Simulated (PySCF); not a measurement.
Work out the structure from these simulated measurements.

Elements present: C, Cl, H, N and O. Monoisotopic mass: 127.9777 u.

* 13C NMR: chemical shifts (computed TMS as zero) by class: 171.4 (1 C), 145.7 (1 C), 115.2 (1 C), 115.2 (1 C) ppm [GIAO PBE0/pcSseg-1]
* XPS: Cl2p3/2 208.0, C1s 292.0, C1s 293.0, C1s 293.5, C1s 294.6, N1s 405.7, N1s 407.0, O1s 541.7, Cl1s 2830.6 eV [ΔSCF SCAN, pcX-2 on the ionised atom, pcseg-1 elsewhere, spin-free X2C, 2p3/2 from a spin–orbit splitting computed afterwards within the 2p shell]
* Dipole: 3.98 D [wB97X-D/def2-SVPD]
* Rotational structure: rotational constants A, B, C: 7.109, 0.914, 0.810 GHz [GFN2-xTB]
* 1H NMR: chemical shifts (computed TMS as zero) by class: 6.59 (1 H) ppm [GIAO PBE0/pcSseg-1]
* NMR, other nuclei: isotropic shieldings of nuclei other than C and H, by class: -179 (1 N), -68 (1 N), -84 (1 O), 722 (1 Cl) ppm [GIAO PBE0/pcSseg-1]

The electronic properties come from PySCF, for the isolated species, density fitting. Levels stand in brackets. Isolated species at its GFN2-xTB geometry, gas phase. Each NMR value is the plain mean over a class of atoms that symmetry, rotation or inversion makes alike.

Question: Which formula fits the mass and the elements?

Answer: C4HClN2O (calculated 127.9777). No other formula that holds each of these elements comes within 0.0003 u with a fitting electron parity and a possible valence count.

Question: Give a SMILES that accounts for the data.

Answer: Numbering: `[N:1]#[C:2][c:3]1[cH:4][c:5]([Cl:6])[o:7][n:8]1`. Its formula, C4HClN2O, gives 5 degrees of unsaturation: 1 ring and 4 π bonds in the structure found (Kekulé form). 4 carbons fall into 4 classes; from least to most shielded: aromatic C–Cl carbon [C5] (171.4 ppm), substituted aromatic carbon [C3] (145.7 ppm), nitrile carbon [C2] (115.2 ppm), aromatic CH carbon [C4] (115.2 ppm). The one hydrogen (6.59 ppm): aromatic hydrogen. The other shieldings belong to: -179 ppm, pyridine-type nitrogen [N8]; -68 ppm, nitrile nitrogen [N1]; -84 ppm, ring oxygen [O7]; 722 ppm, aryl chlorine [Cl6]. The core levels belong to: Cl2p3/2 208.0 eV, aryl chlorine [Cl6]; C1s 292.0 eV, aromatic CH carbon [C4]; C1s 293.0 eV, nitrile carbon [C2]; C1s 293.5 eV, substituted aromatic carbon [C3]; C1s 294.6 eV, aromatic C–Cl carbon [C5]; N1s 405.7 eV, nitrile nitrogen [N1]; N1s 407.0 eV, pyridine-type nitrogen [N8]; O1s 541.7 eV, ring oxygen [O7]; Cl1s 2830.6 eV, aryl chlorine [Cl6]. The optimised geometry has point group Cs and is an asymmetric top. Structure: `N#Cc1noc(Cl)c1`. Computed isomers that give other values at the same levels: `N#Cc1ncc(Cl)o1` (13C chemical shifts (computed TMS as zero) by class: 151.9 (1 C), 141.3 (1 C), 133.5 (1 C), 114.1 (1 C) ppm); `N#Cc1nc(Cl)co1` (13C chemical shifts (computed TMS as zero) by class: 146.4 (1 C), 145.0 (1 C), 141.1 (1 C), 114.0 (1 C) ppm); `C#Cc1noc(Cl)n1` (13C chemical shifts (computed TMS as zero) by class: 177.0 (1 C), 161.2 (1 C), 96.3 (1 C), 75.5 (1 C) ppm). The assignments are read from this structure; whether some other isomer fits the data as well wasn't checked.

Cost: 6 timed runs behind this (inputs of 9 atoms) needed 27 s to 2.2 min of wall time each (median 28 s), on one thread (processor not recorded). Of these: PBE0/pcSseg-1 NMR shielding (4 runs), 27 to 29 s each; TDDFT wB97X-D/def2-SVPD, 52 s. Each time covers all that its run computed.
